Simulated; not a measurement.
Ac, 89 electrons, occupied as [Rn] 7s2 6d(up 0.75, down 0.25) (fractional occupations, a model configuration).

Calculated with a radial shooting solver on a logarithmic mesh with Libxc functionals: scalar-relativistic Kohn-Sham, BLYP, spin-polarised, spherical densities, finite nucleus; Fermi nuclear charge, rms radius 5.6697 fm.

Energy parts (hartree):
| part | energy |
|---|---|
| total | -25692.6737 |
| kinetic | 29792.9188 |
| electron-nucleus | -64674.4113 |
| Hartree | 9634.6201 |
| exchange-correlation | -445.8013 |

Orbitals (lengths in bohr, moments of r in powers of bohr; <r^-3> diverges for s and p1/2; r(max) is where P^2 peaks; r(90%) holds 90 % of the orbital's charge):
orbital  occ.  eigenvalue (hartree)    r(max)  <r^-3>      <r>  r(90%)
1s down     1             -3932.122  0.008618       -  0.01433  0.0264
1s up       1             -3932.122  0.008618       -  0.01433  0.0264
2s up       1             -725.9928   0.05080       -  0.06021  0.0939
2s down     1             -725.9927   0.05080       -  0.06021  0.0939
2p up       3             -610.0609   0.04302   41310  0.05562  0.0909
2p down     3             -610.0608   0.04302   41310  0.05562  0.0909
3s up       1             -181.0352    0.1435       -   0.1553   0.228
3s down     1             -181.0351    0.1435       -   0.1553   0.228
3p up       3             -148.5503    0.1455    9891   0.1588   0.238
3p down     3             -148.5502    0.1455    9891   0.1588   0.238
3d up       5             -118.8207    0.1187    1131   0.1442   0.223
3d down     5             -118.8206    0.1187    1131   0.1442   0.223
4s up       1             -44.96125    0.3204       -   0.3378   0.483
4s down     1             -44.96109    0.3204       -   0.3378   0.483
4p up       3             -34.33057    0.3408    2551   0.3625   0.524
4p down     3             -34.33042    0.3408    2551   0.3625   0.524
4d up       5             -23.11208    0.3445   263.8   0.3774   0.559
4d down     5             -23.11191    0.3445   263.8   0.3774   0.559
4f up       7             -11.04161    0.3019   57.69   0.3788   0.590
4f down     7             -11.04142    0.3019   57.69   0.3788   0.590
5s up       1              -9.63537    0.6739       -   0.7142    1.01
5s down     1              -9.63478    0.6739       -   0.7142    1.01
5p up       3              -6.42472    0.7484   571.9   0.8046    1.15
5p down     3              -6.42417    0.7484   571.9   0.8046    1.15
5d up       5              -2.93370    0.8570   46.56   0.9610    1.40
5d down     5              -2.93319    0.8570   46.56   0.9610    1.40
6s up       1              -1.48328     1.462       -    1.600    2.28
6s down     1              -1.48081     1.461       -    1.599    2.27
6p up       3              -0.73327     1.750   88.42    1.979    2.86
6p down     3              -0.72863     1.747   88.90    1.975    2.86
7s up       1              -0.14122     3.726       -    4.331    6.33
7s down     1              -0.13623     3.742       -    4.369    6.40
6d up    0.75              -0.07903     2.668   2.854    3.559    5.62
6d down  0.25              -0.07299     2.669   2.814    3.603    5.73

The highest occupied level is 6d down at -1.986 eV. The electron density at the nucleus is 5.312e+06 e/bohr^3 (large components only).

Time and hardware: the run behind this took 0.35 s of wall time on one thread (processor not recorded).
